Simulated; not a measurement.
`[CH3][Y]([CH3])[F]` + NH₃ → `[CH3][Y]([NH2])[F]` + CH₄  (ligand exchange at a Y–C bond)

Program: an electronic-structure code. Geometries: PBE0-D4/def2-TZVP. ΔE: electronic, gas phase. CBS: MP2 limit from def2 TZ/QZ plus the TZ coupled-cluster correction, frozen cores. This one scheme is used for every species. DFT in def2-TZVPP. B3LYP here is the variant with VWN-RPA as its local correlation; programs differ in this. HSE06 is defined as in plane-wave codes. Elements past krypton have def2 core potentials. For Y outer-core shells are correlated without core-valence functions, which leaves a few kJ/mol of doubt a bond. One conformer a species, not always the lowest.

`[CH3][Y]([CH3])[F]`:

```xyz
10

C     1.533   -1.189   -0.038
Y    -0.304   -0.139   -1.050
C    -1.579    0.967    0.576
F     0.158    0.968   -2.635
H     2.029   -0.482    0.643
H     1.243   -2.047    0.585
H     2.305   -1.543   -0.731
H    -1.914    1.969    0.282
H    -0.988    1.086    1.496
H    -2.483    0.412    0.871
```

NH₃:

```xyz
4

N    -0.075    0.136   -0.235
H     0.046   -0.855   -0.399
H     0.799    0.485    0.139
H    -0.770    0.234    0.495
```

`[CH3][Y]([NH2])[F]`:

```xyz
9

C    -1.136    1.354    0.064
Y    -0.121   -0.750    0.464
N     1.712   -1.173   -0.546
F    -0.962   -2.075    1.712
H    -2.163    1.270   -0.316
H    -1.213    1.969    0.973
H    -0.586    1.961   -0.668
H     2.281   -2.009   -0.495
H     2.188   -0.547   -1.187
```

CH₄:

```xyz
5

C     0.000    0.000    0.000
H     0.557   -0.927   -0.129
H    -0.260    0.124    1.051
H    -0.910   -0.037   -0.598
H     0.613    0.840   -0.324
```

```json
{"level": "LDA (SPW92)", "ΔE (kcal/mol)": "-29.4", "difference from CCSD(T)/CBS": "1.7"}
{"level": "PBE-D4", "ΔE (kcal/mol)": "-29.8", "difference from CCSD(T)/CBS": "1.3"}
{"level": "r2SCAN-D4", "ΔE (kcal/mol)": "-30.9", "difference from CCSD(T)/CBS": "0.2"}
{"level": "B97M-V", "ΔE (kcal/mol)": "-30.7", "difference from CCSD(T)/CBS": "0.4"}
{"level": "PBE0-D4", "ΔE (kcal/mol)": "-30.2", "difference from CCSD(T)/CBS": "0.9"}
{"level": "B3LYP-D4", "ΔE (kcal/mol)": "-31.6", "difference from CCSD(T)/CBS": "-0.5"}
{"level": "r2SCANh-D4", "ΔE (kcal/mol)": "-30.9", "difference from CCSD(T)/CBS": "0.2"}
{"level": "r2SCAN0-D4", "ΔE (kcal/mol)": "-30.9", "difference from CCSD(T)/CBS": "0.2"}
{"level": "HSE06-D4", "ΔE (kcal/mol)": "-30.1", "difference from CCSD(T)/CBS": "1.0"}
{"level": "BHLYP-D4", "ΔE (kcal/mol)": "-32.3", "difference from CCSD(T)/CBS": "-1.2"}
{"level": "CAM-B3LYP-D4", "ΔE (kcal/mol)": "-32.3", "difference from CCSD(T)/CBS": "-1.2"}
{"level": "ωB97X-V", "ΔE (kcal/mol)": "-31.6", "difference from CCSD(T)/CBS": "-0.5"}
{"level": "ωB97M-V", "ΔE (kcal/mol)": "-31.2", "difference from CCSD(T)/CBS": "-0.1"}
{"level": "B2PLYP", "ΔE (kcal/mol)": "-32.3", "difference from CCSD(T)/CBS": "-1.2"}
{"level": "PBE-QIDH", "ΔE (kcal/mol)": "-31.3", "difference from CCSD(T)/CBS": "-0.2"}
{"level": "PBE", "ΔE (kcal/mol)": "-29.9", "difference from CCSD(T)/CBS": "1.2"}
{"level": "revPBE", "ΔE (kcal/mol)": "-30.1", "difference from CCSD(T)/CBS": "1.0"}
{"level": "BLYP", "ΔE (kcal/mol)": "-31.5", "difference from CCSD(T)/CBS": "-0.4"}
{"level": "r2SCAN", "ΔE (kcal/mol)": "-30.9", "difference from CCSD(T)/CBS": "0.2"}
{"level": "PBE0", "ΔE (kcal/mol)": "-30.3", "difference from CCSD(T)/CBS": "0.8"}
{"level": "B3LYP", "ΔE (kcal/mol)": "-31.8", "difference from CCSD(T)/CBS": "-0.7"}
{"level": "r2SCANh", "ΔE (kcal/mol)": "-30.9", "difference from CCSD(T)/CBS": "0.2"}
{"level": "r2SCAN0", "ΔE (kcal/mol)": "-31.0", "difference from CCSD(T)/CBS": "0.1"}
{"level": "HSE06", "ΔE (kcal/mol)": "-30.2", "difference from CCSD(T)/CBS": "0.9"}
{"level": "BHLYP", "ΔE (kcal/mol)": "-32.5", "difference from CCSD(T)/CBS": "-1.4"}
{"level": "CAM-B3LYP", "ΔE (kcal/mol)": "-32.4", "difference from CCSD(T)/CBS": "-1.3"}
{"level": "LC-ωPBE", "ΔE (kcal/mol)": "-31.6", "difference from CCSD(T)/CBS": "-0.5"}
{"level": "MP2/def2-SVP", "ΔE (kcal/mol)": "-36.3", "difference from CCSD(T)/CBS": "-5.2"}
{"level": "CCSD/def2-SVP", "ΔE (kcal/mol)": "-35.7", "difference from CCSD(T)/CBS": "-4.6"}
{"level": "CCSD(T)/def2-SVP", "ΔE (kcal/mol)": "-35.7", "difference from CCSD(T)/CBS": "-4.6"}
{"level": "HF/def2-TZVPP", "ΔE (kcal/mol)": "-33.5", "difference from CCSD(T)/CBS": "-2.4"}
{"level": "MP2/def2-TZVPP", "ΔE (kcal/mol)": "-32.3", "difference from CCSD(T)/CBS": "-1.2"}
{"level": "CCSD/def2-TZVPP", "ΔE (kcal/mol)": "-31.7", "difference from CCSD(T)/CBS": "-0.6"}
{"level": "CCSD(T)/def2-TZVPP", "ΔE (kcal/mol)": "-31.5", "difference from CCSD(T)/CBS": "-0.4"}
{"level": "HF/def2-QZVPP", "ΔE (kcal/mol)": "-33.5", "difference from CCSD(T)/CBS": "-2.4"}
{"level": "MP2/def2-QZVPP", "ΔE (kcal/mol)": "-32.1", "difference from CCSD(T)/CBS": "-1.0"}
{"level": "SCS-MP2/def2-QZVPP", "ΔE (kcal/mol)": "-32.6", "difference from CCSD(T)/CBS": "-1.5"}
{"level": "HF/CBS(def2)", "ΔE (kcal/mol)": "-33.5", "difference from CCSD(T)/CBS": "-2.4"}
{"level": "MP2/CBS(def2)", "ΔE (kcal/mol)": "-31.9", "difference from CCSD(T)/CBS": "-0.8"}
{"level": "CCSD/CBS(def2)", "ΔE (kcal/mol)": "-31.3", "difference from CCSD(T)/CBS": "-0.2"}
{"level": "CCSD(T)/CBS", "ΔE (kcal/mol)": "-31.1", "difference from CCSD(T)/CBS": "0"}
```

Largest T1 diagnostic among the species: 0.013.

Leaving LDA and LC-ωPBE aside and taking each functional with its dispersion term where it has one, the values spread over 2.5 kcal/mol, from CAM-B3LYP-D4 to PBE-D4. From BLYP to BHLYP (50 % exact exchange), in def2-TZVPP and without D4, ΔE moves by −1.0 kcal/mol. In def2-TZVPP, CCSD(T) changes the Hartree–Fock value by +2.0 kcal/mol (the triples alone add +0.2 kcal/mol) and MP2 changes it by +1.2 kcal/mol.

CCSD(T)/CBS has its own doubt, a few kJ/mol and more with outer-core shells, so smaller differences from it don't rank the levels.

Wall-clock times of runs on species here (4 to 10 atoms): PBE0-D4/def2-TZVPP single point (4 runs), 0.25 to 2.7 s each on 2 to 4 threads; BHLYP-D4/def2-TZVPP single point (4 runs), 0.25 to 2.8 s each on 2 to 4 threads; r2SCANh-D4/def2-TZVPP single point (4 runs), 0.7 to 4.5 s each on 2 to 4 threads; B97M-V/def2-TZVPP single point (4 runs), 1 to 8.5 s each on 2 to 4 threads; MP2/def2-QZVPP single point (2 runs), 12 to 14 s each on 4 threads; CCSD(T)/def2-TZVPP single point (4 runs), 0.55 s to 1.8 min each on 2 to 4 threads. They ran on various AMD EPYC, Arm Neoverse and Intel Xeon processors (where recorded). Some hosts were shared with other jobs. The program was a development build.
